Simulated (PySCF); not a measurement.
## Inner-shell spinors of the heavy atoms in SMILES BrC/C=C\CO, C4H7BrO

Atom-mapped SMILES (the numbers label the heavy atoms): `[OH:1][CH2:2]/[CH:3]=[CH:4]\[CH2:5][Br:6]`. Each H is labelled by its parent atom.

Level of theory for the core levels: PBE0/pcJ-1 (dyall-v2z on Br), isolated molecule, finite nuclei, PBE0-D3(BJ)/def2-SVP geometry (PySCF 2.14.0).

Spinor energies are not binding energies: they lack relaxation and carry the functional's self-interaction error, while the splittings of deep shells compare well with spectra.

**Question.** List the spinor energies −ε of Br6 between 25 eV and 9 keV with their spin–orbit splittings (2c X2C, spin–orbit coupling included (SNSO)).

**Answer.** 
| shell | −ε (eV) | splitting (eV) |
| --- | --- | --- |
| 2s | 1753.7 |  |
| 2p1/2 | 1577.3 | 47.35 |
| 2p3/2 | 1529.9 |  |
| 3s | 246.68 |  |
| 3p1/2 | 184.98 | 6.94 |
| 3p3/2 | 178.04 |  |
| 3d3/2 | 71.05 | 1.09 |
| 3d5/2 | 69.96 |  |

**Question.** What binding energies does ΔSCF with one localised hole give?

**Answer.** 
```
atom   line  binding energy (eV)  −ε less binding energy (eV)  partner line (eV)
 Br6  3d5/2                75.49                        -5.53        3d3/2 76.58
```

−ε falls short of the binding energy where the functional's self-interaction lifts the orbital by more than relaxation lowers the ion. The partner line adds the orbital splitting. Absolute values are off by a few eV, shifts between compounds are better.

The PySCF run behind this (13 atoms in its input) took 2.4 min (wall time) on one thread of Arm Neoverse V2, with a peak memory of 1.5 GiB. The host was shared, so the time is rough.
